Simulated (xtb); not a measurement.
Relaxation of HfBr4 (intended: bonds Hf1–Br2, Hf1–Br3, Hf1–Br4, Hf1–Br5; bond Hf1-Br3 stretched by 0.5 A). Method: GFN2-xTB as run in xtb.

```bash
xtb start.xyz --gfn 2 --chrg 0 --uhf 2 --ohess vtight --cycles 600 --iterations 500
```

```xyz
5

Hf    -0.015850    -0.086036    -0.048215
Br    -0.020098     0.308972    -2.505855
Br     0.459298     2.499127     1.377091
Br    -2.216254    -1.024268     0.646161
Br     1.792940    -1.697805     0.530954
```

Output:

```
   -------------------------------------------------
          |                Calculation Setup                |
           -------------------------------------------------

          program call               : xtb start.xyz --gfn 2 --chrg 0 --uhf 2 --ohess vtight --cycles 600 --iterations 500
          coordinate file            : start.xyz


           -------------------------------------------------
          |                 G F N 2 - x T B                 |
           -------------------------------------------------

        Reference                      10.1021/acs.jctc.8b01176
      * Hamiltonian:
        H0-scaling (s, p, d)           1.850000    2.230000    2.230000
        zeta-weighting                 0.500000
      * Dispersion:
        s8                             2.700000
        a1                             0.520000
        a2                             5.000000
        s9                             5.000000
      * Repulsion:
        kExp                           1.500000    1.000000
        rExp                           1.000000
      * Coulomb:
        alpha                          2.000000
        third order                    shell-resolved
        anisotropic                    true
        a3                             3.000000
        a5                             4.000000
        cn-shift                       1.200000
        cn-exp                         4.000000
        max-rad                        5.000000


          ...................................................
          :                      SETUP                      :
          :.................................................:
          :  # basis functions                  50          :
          :  # atomic orbitals                  45          :
          :  # shells                           15          :
          :  # electrons                        32          :
          :  max. iterations                   500          :
          :  Hamiltonian                  GFN2-xTB          :
          :  restarted?                      false          :
          :  GBSA solvation                  false          :
          :  PC potential                    false          :
          :  electronic temp.          300.0000000     K    :
          :  accuracy                    1.0000000          :
          :  -> integral cutoff          0.2500000E+02      :
          :  -> integral neglect         0.1000000E-07      :
          :  -> SCF convergence          0.1000000E-05 Eh   :
          :  -> wf. convergence          0.1000000E-03 e    :
          :  Broyden damping             0.4000000          :
          :  net charge                          0          :
          :  unpaired electrons                  2          :
          ...................................................

 iter      E             dE          RMSdq      gap      omega  full diag
   1     -0.8579230 -0.857923E+00  0.469E+01    0.00       0.0  T
   2    -11.3047090 -0.104468E+02  0.323E+01    0.00       1.0  T
   3    -15.3596942 -0.405499E+01  0.212E+01    0.26       1.0  T
   4    -16.6387354 -0.127904E+01  0.147E+01    0.00       1.0  T
   5    -17.2529880 -0.614253E+00  0.132E+01    0.00       1.0  T
   6    -17.3415810 -0.885930E-01  0.123E+01    0.00       1.0  T
   7    -17.4226331 -0.810520E-01  0.111E+01    0.00       1.0  T
   8    -17.4684435 -0.458105E-01  0.105E+01    0.00       1.0  T
   9    -17.4906868 -0.222432E-01  0.103E+01    0.00       1.0  T
  10    -17.5717453 -0.810585E-01  0.960E+00    0.00       1.0  T
  11    -17.6777811 -0.106036E+00  0.852E+00    0.00       1.0  T
  12    -17.6988143 -0.210333E-01  0.826E+00    0.00       1.0  T
  13    -17.9122807 -0.213466E+00  0.582E+00    0.00       1.0  T
  14    -17.9002661  0.120146E-01  0.570E+00    0.00       1.0  T
  15    -17.9172460 -0.169799E-01  0.431E+00    0.00       1.0  T
  16    -17.9217903 -0.454430E-02  0.488E+00    0.00       1.0  T
  17    -17.9348782 -0.130879E-01  0.392E+00    0.00       1.0  T
  18    -17.9706447 -0.357665E-01  0.213E+00    0.00       1.0  T
  19    -17.9615479  0.909685E-02  0.253E+00    0.00       1.0  T
  20    -17.9465158  0.150320E-01  0.321E+00    0.00       1.0  T
  21    -17.9576215 -0.111057E-01  0.263E+00    0.00       1.0  T
  22    -17.9644298 -0.680824E-02  0.195E+00    0.00       1.0  T
  23    -17.9438562  0.205736E-01  0.317E+00    0.00       1.0  T
  24    -17.9649080 -0.210519E-01  0.223E+00    0.00       1.0  T
  25    -17.9620217  0.288638E-02  0.235E+00    0.00       1.0  T
  26    -17.9747364 -0.127147E-01  0.109E+00    0.01       1.0  T
  27    -17.9728986  0.183783E-02  0.128E+00    0.01       1.0  T
  28    -17.9680184  0.488013E-02  0.168E+00    0.01       1.0  T
  29    -17.9701583 -0.213983E-02  0.154E+00    0.01       1.0  T
  30    -17.9616599  0.849831E-02  0.208E+00    0.01       1.0  T
  31    -17.9622221 -0.562128E-03  0.204E+00    0.01       1.0  T
[...]
     2  35 Br       0.753    -0.166   189.024    22.165
     3  35 Br       0.753    -0.167   189.029    22.166
     4  35 Br       0.753    -0.166   189.024    22.165
     5  35 Br       0.753    -0.166   189.024    22.165

 Mol. C6AA /au·bohr⁶  :       4485.080414
 Mol. C8AA /au·bohr⁸  :     369916.000295
 Mol. α(0) /au        :        115.249374


Wiberg/Mayer (AO) data.
largest (>0.10) Wiberg bond orders for each atom

 ---------------------------------------------------------------------------
     #   Z sym  total        # sym  WBO       # sym  WBO       # sym  WBO
 ---------------------------------------------------------------------------
     1  72 Hf   3.123 --     3 Br   0.781     4 Br   0.781     5 Br   0.781
                             2 Br   0.781
     2  35 Br   0.980 --     1 Hf   0.781
     3  35 Br   0.980 --     1 Hf   0.781
     4  35 Br   0.980 --     1 Hf   0.781
     5  35 Br   0.980 --     1 Hf   0.781
 ---------------------------------------------------------------------------

Topologies differ in total number of bonds
Writing topology from bond orders to xtbtopo.mol

molecular dipole:
                 x           y           z       tot (Debye)
 q only:        0.000       0.000       0.000
   full:        0.001       0.003       0.001       0.008
molecular quadrupole (traceless):
                xx          xy          yy          xz          yz          zz
 q only:        0.005      -0.002      -0.006      -0.001      -0.006       0.001
  q+dip:        0.007      -0.003      -0.009      -0.002      -0.009       0.002
   full:        0.007      -0.003      -0.009      -0.002      -0.009       0.002

           -------------------------------------------------
          |                Geometry Summary                 |
           -------------------------------------------------

      molecular mass/u    :      498.0990898
   center of mass at/Å    :        0.0000332       0.0001456       0.0001108
  moments of inertia/u·Å² :        0.1362534E+04   0.1363297E+04   0.1363324E+04
rotational constants/cm⁻¹ :        0.1237227E-01   0.1236534E-01   0.1236510E-01

 * 4 selected distances

     #   Z          #   Z                                           value/Å
     1  72 Hf       2  35 Br                                      2.5293153 (max)
     1  72 Hf       3  35 Br                                      2.5291097 (min)
     1  72 Hf       4  35 Br                                      2.5292464
     1  72 Hf       5  35 Br                                      2.5292600

 * 1 distinct bonds (by element types)

   Z      Z             #   av. dist./Å        max./Å        min./Å
  35 Br  72 Hf          4     2.5292328     2.5293153     2.5291097

           -------------------------------------------------
          |               Frequency Printout                |
           -------------------------------------------------
 projected vibrational frequencies (cm⁻¹)
eigval :       -0.00    -0.00    -0.00     0.00     0.00     0.00
eigval :       27.33    27.34    29.21    29.22    29.28   152.50
eigval :      175.83   175.86   175.96
 reduced masses (amu)
   1:100.80   2: 96.90   3:104.06   4: 99.83   5: 91.66   6: 92.15   7: 79.91   8: 79.91
Refinement of some symmetry elements was terminated before convergence was reached.
Some symmetry elements may remain unidentified.
Molecule has the following symmetry elements: 4*(C3) 3*(C2) 3*(S4) 6*(sigma)
It seems to be the Td point group
   9:108.35  10:108.35  11:108.32  12: 79.90  13:114.71  14:114.71  15:114.74
 IR intensities (km·mol⁻¹)
   1:  0.01   2:  0.00   3:  0.01   4:  0.00   5:  0.00   6:  0.01   7:  0.02   8:  0.01
   9:  9.69  10:  9.62  11:  9.58  12:  0.00  13:  0.00  14:  0.00  15:  0.00
 Raman intensities (Ä⁴*amu⁻¹)
   1:  0.00   2:  0.00   3:  0.00   4:  0.00   5:  0.00   6:  0.00   7:  0.00   8:  0.00
   9:  0.00  10:  0.00  11:  0.00  12:  0.00  13:  0.00  14:  0.00  15:  0.00
 output can be read by thermo (or use thermo option).
 writing <g98.out> molden fake output.
 recommended (thermochemical) frequency scaling factor: 1.0
           -------------------------------------------------
          |             Thermodynamic Functions             |
           -------------------------------------------------

td  symmetry found (for desy threshold:  0.10E+00) used in thermo

          ...................................................
          :                      SETUP                      :
          :.................................................:
          :  # frequencies                           9      :
          :  # imaginary freq.                       0      :
          :  linear?                             false      :
          :  only rotor calc.                    false      :
          :  symmetry                               td      :
          :  rotational number                      12      :
          :  scaling factor                  1.0000000      :
          :  rotor cutoff                   50.0000000 cm⁻¹ :
          :  imag. cutoff                  -20.0000000 cm⁻¹ :
          :.................................................:

    mode    ω/cm⁻¹     T·S(HO)/kcal·mol⁻¹    T·S(FR)/kcal·mol⁻¹   T·S(vib)
   ------------------------------------------------------------------------
       1     27.33    -1.79322 (  8.19%)    -1.23538 ( 91.81%)    -1.28108
       2     27.34    -1.79292 (  8.21%)    -1.23523 ( 91.79%)    -1.28101
       3     29.21    -1.75382 ( 10.43%)    -1.21566 ( 89.57%)    -1.27180
       4     29.22    -1.75368 ( 10.44%)    -1.21558 ( 89.56%)    -1.27177
       5     29.28    -1.75243 ( 10.52%)    -1.21496 ( 89.48%)    -1.27151
       6    152.50    -0.78736 ( 98.86%)    -0.72618 (  1.14%)    -0.78667
       7    175.83    -0.70729 ( 99.35%)    -0.68401 (  0.65%)    -0.70714
       8    175.86    -0.70718 ( 99.35%)    -0.68396 (  0.65%)    -0.70703
       9    175.96    -0.70686 ( 99.35%)    -0.68378 (  0.65%)    -0.70671
   ------------------------------------------------------------------------

   temp. (K)  partition function   enthalpy   heat capacity  entropy
                                   cal/mol     cal/K/mol   cal/K/mol   J/K/mol
 298.15  VIB  0.295E+06             4293.239     12.930     31.142
         ROT  0.320E+06              888.752      2.981     28.174
         INT  0.944E+11             5181.991     15.911     59.316
         TR   0.108E+29             1481.254      4.968     44.484
         TOT                        6663.2454    20.8795   103.7996   434.2975

       T/K    H(0)-H(T)+PV         H(T)/Eh          T*S/Eh         G(T)/Eh
   ------------------------------------------------------------------------
    298.15    0.106186E-01    0.124924E-01    0.493185E-01   -0.368261E-01
   ------------------------------------------------------------------------

         :::::::::::::::::::::::::::::::::::::::::::::::::::::
         ::                  THERMODYNAMIC                  ::
         :::::::::::::::::::::::::::::::::::::::::::::::::::::
         :: total free energy         -18.005842055474 Eh   ::
         ::.................................................::
         :: total energy              -17.969015919929 Eh   ::
         :: zero point energy           0.001873844581 Eh   ::
         :: G(RRHO) w/o ZPVE           -0.038699980126 Eh   ::
         :: G(RRHO) contrib.           -0.036826135545 Eh   ::
         :::::::::::::::::::::::::::::::::::::::::::::::::::::

optimized geometry written to: xtbopt.xyz


           -------------------------------------------------
          | TOTAL ENERGY              -17.969015919929 Eh   |
          | TOTAL ENTHALPY            -17.956523517948 Eh   |
          | TOTAL FREE ENERGY         -18.005842055474 Eh   |
          | GRADIENT NORM               0.000027586104 Eh/α |
          | HOMO-LUMO GAP               0.000000008967 eV   |
           -------------------------------------------------
```

Outcome: the intended bonds are there; minimum. Spin–orbit coupling is left out, which matters for heavy atoms. The multiplicity was held at 3; other spin states were not compared, and one may lie lower. This xTB method has no spin polarisation; the multiplicity only sets the occupations. The xTB gap is under 0.3 eV, so the 300 K smearing shares electrons between levels and the state is not a clean one. Bonds are judged by distance (1.2 times the sum of covalent radii, 1.32 for bridging hydrogen, 1.5 where pieces are held stiffly; atoms across a flat four-ring of two O, N, S or halogen bridges, and doubly bridged s-block atoms, are not joined).
